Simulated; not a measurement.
Reactions of C2H6GeOS, SMILES `CC(=S)[O][GeH3]`.

Gas-phase electronic energies from the program, PBE0-D4/def2-TZVP geometries. CCSD(T)/CBS is the MP2 limit (def2-TZVPP, def2-QZVPP) plus CCSD(T) − MP2 in def2-TZVPP, frozen cores. For Ge, Se outer-core shells are correlated without core-valence functions, which leaves a few kJ/mol of doubt a bond. Scalar relativity is left out up to krypton. Each species was taken in one conformer, which may not be the lowest.

```csv
reaction,HF/CBS(def2) (kcal/mol),CCSD(T)/CBS(def2) (kcal/mol)
`CC(=S)[O][GeH3]` + `CC=[Se]` → `C[C]([GeH3])=[Se]` + `CC(O)=S`,6.6,1.7
`CC(=S)[O][GeH3]` + `NCS` → `NC[S][GeH3]` + `CC(O)=S`,-11.6,-13.9
`CC(=S)[O][GeH3]` + `NC1=C[SiH2]1` → `[GeH3][NH]C1=C[SiH2]1` + `CC(O)=S`,-2.4,-3.5
`CC(=S)[O][GeH3]` + `O=C[SeH]` → `O=C[Se][GeH3]` + `CC(O)=S`,-15.0,-17.0
`CC(=S)[O][GeH3]` + `F[SiH](F)S` → `F[SiH](F)[S][GeH3]` + `CC(O)=S`,-12.3,-13.5
`CC(=S)[O][GeH3]` + `C[BH][AlH2]` → `C[B]([AlH2])[GeH3]` + `CC(O)=S`,3.9,-1.9
```

Largest T1 diagnostic: 0.017, for `CC(O)=S`.

Wall times of runs on species here: PBE0-D4/def2-TZVP vibrational analysis (11 runs), 33 s to 5 min each. They ran on 2 to 4 threads of various AMD EPYC, Arm Neoverse and Intel Xeon processors (where recorded), plus one NVIDIA H100 GPU for one of the runs. Some shared hosts and GPUs; development build.
